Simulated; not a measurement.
Values are calculated unless marked as measured or tabulated.
Minus the highest occupied eigenvalue as an estimate of the ionisation energy, Md40+ to Md59+. The LB94 potential has the -1/r tail that LDA and GGA lack but no energy functional. Level of theory: scalar-relativistic Kohn-Sham, LB94 model potential, spin-polarised, spherical densities, finite nucleus; open shells are filled with parallel spins first (spin-orbit coupling, left out, can overturn this in heavy ions); Fermi nuclear charge, rms radius 5.89 fm (estimated from 0.836 A^(1/3) + 0.57 fm) (a radial shooting solver on a logarithmic mesh with Libxc functionals).

| species | configuration | HOMO | -e(HOMO) (eV) | <r> (bohr) | IE, NIST (eV) | kind |
|---|---|---|---|---|---|---|
| Md40+ | [Kr] 4d10 4f14 5s1 | 5s up | 1695.7 | 0.507 | 1660 | theory |
| Md41+ | [Kr] 4d10 4f14 | 4f | 1996.8 | 0.287 | 1840 | theory |
| Md42+ | [Kr] 4d10 4f13 | 4f down | 2072.5 | 0.284 | 1930 | theory |
| Md43+ | [Kr] 4d10 4f12 | 4f down | 2149.3 | 0.282 | 2020 | theory |
| Md44+ | [Kr] 4d10 4f11 | 4f down | 2227.0 | 0.279 | 2110 | theory |
| Md45+ | [Kr] 4d10 4f10 | 4f down | 2305.7 | 0.277 | 2200 | theory |
| Md46+ | [Kr] 4d10 4f9 | 4f down | 2385.4 | 0.274 | 2290 | theory |
| Md47+ | [Kr] 4d10 4f8 | 4f down | 2466.0 | 0.272 | 2390 | theory |
| Md48+ | [Kr] 4d10 4f7 | 4f up | 2562.2 | 0.270 | 2480 | theory |
| Md49+ | [Kr] 4d10 4f6 | 4f up | 2645.4 | 0.267 | 2580 | theory |
| Md50+ | [Kr] 4d10 4f5 | 4f up | 2729.6 | 0.265 | 2680 | theory |
| Md51+ | [Kr] 4d10 4f4 | 4f up | 2814.7 | 0.263 | 2760 | theory |
| Md52+ | [Kr] 4d10 4f3 | 4f up | 2900.8 | 0.261 | 2860 | theory |
| Md53+ | [Kr] 4d10 4f2 | 4f up | 2987.8 | 0.259 | 2950 | theory |
| Md54+ | [Kr] 4d10 4f1 | 4f up | 3075.7 | 0.257 | 3050 | theory |
| Md55+ | [Kr] 4d10 | 4d | 3550.3 | 0.279 | 3513 | theory |
| Md56+ | [Kr] 4d9 | 4d down | 3632.3 | 0.277 | 3592 | theory |
| Md57+ | [Kr] 4d8 | 4d down | 3715.0 | 0.276 | 3675 | theory |
| Md58+ | [Kr] 4d7 | 4d down | 3798.3 | 0.274 | 3762 | theory |
| Md59+ | [Kr] 4d6 | 4d down | 3882.1 | 0.273 | 3845 | theory |

Reference values: NIST Atomic Spectra Database (exp. = measured, semi-emp. = semi-empirical, theory = theoretical value adopted there). Open shells are spherical and high-spin; term and fine-structure splittings are not resolved. Spin-orbit splitting is averaged out at the scalar-relativistic level.

Cost: 20 timed runs behind this took 0.18 to 0.35 s of wall time each (median 0.21 s), on one thread (processor not recorded).
